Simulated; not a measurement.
Results of a calculation; reference values are marked as such.
Sg V, 102 electrons, occupied as [Xe] 4f14 5d10 5f14 6s1 6p6 6d2 6f1 (not the ground configuration).

Level of theory: Dirac Kohn-Sham, PBE, spin-unpolarised, spherical densities, finite nucleus; open shells are shared between the two j in proportion to 2j + 1; Fermi nuclear charge, rms radius 5.97 fm (estimated from 0.836 A^(1/3) + 0.57 fm) (a radial shooting solver on a logarithmic mesh with Libxc functionals).

Energy parts (hartree):
total: -40738.1460
kinetic: 54944.6632
electron-nucleus: -109671.6130
Hartree: 14615.7896
exchange-correlation: -626.9857

Orbitals (lengths in bohr, moments of r in powers of bohr; r(max) is where P^2 peaks; r(90%) holds 90 % of the orbital's charge):
| orbital | occ. | eigenvalue (hartree) | r(90%) | r(max) |
|---|---|---|---|---|
| 1s1/2 | 2 | -6069.835 | 0.0205 | 0.006081 |
| 2s1/2 | 2 | -1202.548 | 0.0718 | 0.03845 |
| 2p1/2 | 2 | -1168.346 | 0.0611 | 0.02596 |
| 2p3/2 | 4 | -875.4207 | 0.0775 | 0.03692 |
| 3s1/2 | 2 | -318.2238 | 0.175 | 0.1098 |
| 3p1/2 | 2 | -301.8561 | 0.167 | 0.1004 |
| 3p3/2 | 4 | -231.9334 | 0.197 | 0.1218 |
| 3d3/2 | 4 | -206.2742 | 0.175 | 0.09254 |
| 3d5/2 | 6 | -193.5267 | 0.183 | 0.09793 |
| 4s1/2 | 2 | -89.10652 | 0.362 | 0.2432 |
| 4p1/2 | 2 | -81.27312 | 0.361 | 0.2377 |
| 4p3/2 | 4 | -61.80428 | 0.418 | 0.2774 |
| 4d3/2 | 4 | -49.53960 | 0.417 | 0.2636 |
| 4d5/2 | 6 | -46.22074 | 0.432 | 0.2741 |
| 4f5/2 | 6 | -30.07330 | 0.418 | 0.2262 |
| 4f7/2 | 8 | -29.12104 | 0.426 | 0.2307 |
| 5s1/2 | 2 | -22.99660 | 0.714 | 0.4890 |
| 5p1/2 | 2 | -19.62243 | 0.735 | 0.4958 |
| 5p3/2 | 4 | -14.31705 | 0.853 | 0.5726 |
| 5d3/2 | 4 | -9.39016 | 0.935 | 0.5984 |
| 5d5/2 | 6 | -8.61799 | 0.974 | 0.6213 |
| 5f5/2 | 6 | -2.99594 | 1.29 | 0.6961 |
| 5f7/2 | 8 | -2.85653 | 1.32 | 0.7103 |
| 6s1/2 | 1 | -5.11405 | 1.51 | 0.9972 |
| 6p1/2 | 2 | -3.99804 | 1.65 | 1.060 |
| 6p3/2 | 4 | -3.00935 | 1.97 | 1.255 |
| 6d3/2 | 0.8 | -1.72192 | 2.56 | 1.528 |
| 6d5/2 | 1.2 | -1.63216 | 2.67 | 1.600 |
| 6f5/2 | 0.428571 | -0.71750 | 4.82 | 2.867 |
| 6f7/2 | 0.571429 | -0.71115 | 4.88 | 2.914 |
| 7s1/2 | 0 | -1.57634 | 3.32 | 2.199 |
| 7p1/2 | 0 | -1.27976 | 3.75 | 2.463 |
| 7p3/2 | 0 | -1.09212 | 4.30 | 2.883 |

The highest occupied level is 6f7/2 at -19.351 eV. The configuration is held as typed, so some empty levels lie below it. Summed over all electrons, <r^2> = 55.34 bohr^2, which gives a Langevin (diamagnetic) susceptibility term of -43.8 x 10^-6 cm^3/mol. The electron density at the nucleus is 2.052e+07 e/bohr^3.

The run behind this took 0.22 s of wall time on one thread (processor not recorded).
